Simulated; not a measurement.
Md97+, 4 electrons, occupied as [He] 2s2 (the NIST ground configuration).

Method: Dirac Kohn-Sham, relativistic LDA (MacDonald-Vosko exchange, VWN5 correlation), spin-unpolarised, spherical densities, finite nucleus; Fermi nuclear charge, rms radius 5.89 fm (estimated from 0.836 A^(1/3) + 0.57 fm); computed with a radial shooting solver on a logarithmic mesh with Libxc functionals.

Energy parts (eV):
| part | energy |
|---|---|
| total | -409046.33 |
| kinetic | 600168.32 |
| electron-nucleus | -1016628.72 |
| Hartree | 8645.23 |
| exchange-correlation | -1231.16 |

Orbitals (lengths in bohr, moments of r in powers of bohr; r(90%) holds 90 % of the orbital's charge):
orbital  occ.  eigenvalue (eV)  r(90%)
1s1/2       2        -159433.2  0.0222
2s1/2       2        -40755.58  0.0751

The highest occupied level is 2s1/2 at -40756 eV. The density falls to 0.001 e/bohr^3 at r = 0.20 bohr. The electron density at the nucleus is 1.22e+07 e/bohr^3.

Timing: the calculation behind this took 0.01 s (wall time) on one thread (processor not recorded).
